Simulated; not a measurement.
Consider the ligand exchange at the Se–C bond: `C=CC(N)[SeH]` + PH₃ → `P[SeH]` + `C=CCN`.

Gas-phase electronic energies from the program, PBE0-D4/def2-TZVP geometries. CBS: MP2 limit from def2 TZ/QZ plus the TZ coupled-cluster correction, frozen cores. This one scheme is used for every species. Functionals use def2-TZVPP. For Se outer-core shells are correlated without core-valence functions, which leaves a few kJ/mol of doubt a bond. Scalar relativity is left out up to krypton. Each species was taken in one conformer, which may not be the lowest.

CCSD(T)/CBS gives -10.2 kcal/mol.

Q: Another level gave -8.8 kcal/mol. Which?
A. HF/def2-TZVPP
B. CCSD(T)/def2-TZVPP
C. PBE0/def2-TZVPP
D. PBE-D4/def2-TZVPP

A: B. CCSD(T)/def2-TZVPP -8.8, PBE0 -12.2, PBE-D4 -10.5, HF/def2-TZVPP -13.7 kcal/mol.

Largest T1 diagnostic among the species: 0.013.

The D4 term adds +1.7 kcal/mol with B3LYP and +1.0 kcal/mol with PBE0; it sums over pairs of atoms, weighted by their polarisabilities, and B3LYP, whose exchange is more repulsive, gets the larger term. In def2-TZVPP, CCSD(T) changes the Hartree–Fock value by +4.9 kcal/mol (the triples alone add +0.8 kcal/mol) and MP2 changes it by +5.5 kcal/mol.

B3LYP here is the variant with VWN-RPA as its local correlation; programs differ in this.

CCSD(T)/CBS has its own doubt, a few kJ/mol and more with outer-core shells, so smaller differences from it don't rank the levels.

Wall-clock times of runs on species here (4 to 12 atoms): PBE-D4/def2-TZVPP single point (4 runs), 0.7 to 2 s each on 2 to 4 threads; PBE0-D4/def2-TZVP vibrational analysis (3 runs), 8.5 to 86 s each on 2 threads. They ran on AMD EPYC 9B45 or Intel Xeon Platinum 8259CL (where recorded). Some hosts were shared, and the program was a development build.
